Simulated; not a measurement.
Consider the formal exchange of groups at the Si–Cl bond: `Cl[Si](Cl)(Cl)I` + `CC(C)I` → `Cl[Si](Cl)(I)I` + `CC(C)Cl`.

Isolated molecules relaxed with PBE0-D4/def2-TZVP; ΔE leaves out vibrations. CCSD(T)/CBS adds triple-zeta CCSD(T) − MP2 to the extrapolated MP2 energy (def2 sets, frozen cores). Functionals use def2-TZVPP. B3LYP here is the variant with VWN-RPA as its local correlation; programs differ in this. HSE06 is defined as in plane-wave codes. Elements past krypton have def2 core potentials. For I outer-core shells are correlated without core-valence functions, which leaves a few kJ/mol of doubt a bond.

```json
{"level": "BLYP-D4", "ΔE (eV)": "0.27"}
{"level": "HSE06-D4", "ΔE (eV)": "0.22"}
{"level": "B3LYP", "ΔE (eV)": "0.27"}
{"level": "BHLYP", "ΔE (eV)": "0.27"}
{"level": "RPA@PBE/def2-TZVPP", "ΔE (eV)": "0.33"}
{"level": "MP2/def2-TZVPP", "ΔE (eV)": "0.32"}
{"level": "CCSD/def2-TZVPP", "ΔE (eV)": "0.32"}
{"level": "SCS-MP2/def2-QZVPP", "ΔE (eV)": "0.30"}
```

**Question.** What does CCSD(T)/CBS give? (Estimate.)

**Answer.** Computed: +0.29 eV. The listed levels differ from it by -0.02, -0.07, -0.02, -0.02, 0.04, 0.03, 0.03, 0.01 eV.

Largest T1 diagnostic among the species: 0.009.

Leaving LDA and LC-ωPBE aside and taking each functional with its dispersion term where it has one, the values, not all of them listed here, spread over 0.10 eV, from HSE06-D4 to B97M-V. In def2-TZVPP, CCSD(T) changes the Hartree–Fock value by +0.06 eV (the triples alone add +0.01 eV) and MP2 changes it by +0.05 eV.

CCSD(T)/CBS has its own doubt, a few kJ/mol and more with outer-core shells, so smaller differences from it don't rank the levels.

Wall-clock times of runs on species here (5 to 11 atoms): BLYP-D4/def2-TZVPP single point (4 runs), 0.7 to 3 s each; LC-wPBE/def2-TZVPP single point (3 runs), 2.1 to 3.6 s each; PBE0-D4/def2-TZVP relaxation (4 runs), 9 to 29 s each; CCSD(T)/def2-TZVPP single point (4 runs), 13 s to 6.8 min each. They ran on 2 to 4 threads of various AMD EPYC and Arm Neoverse processors. The hosts were shared, so the times are rough. The program was a development build.
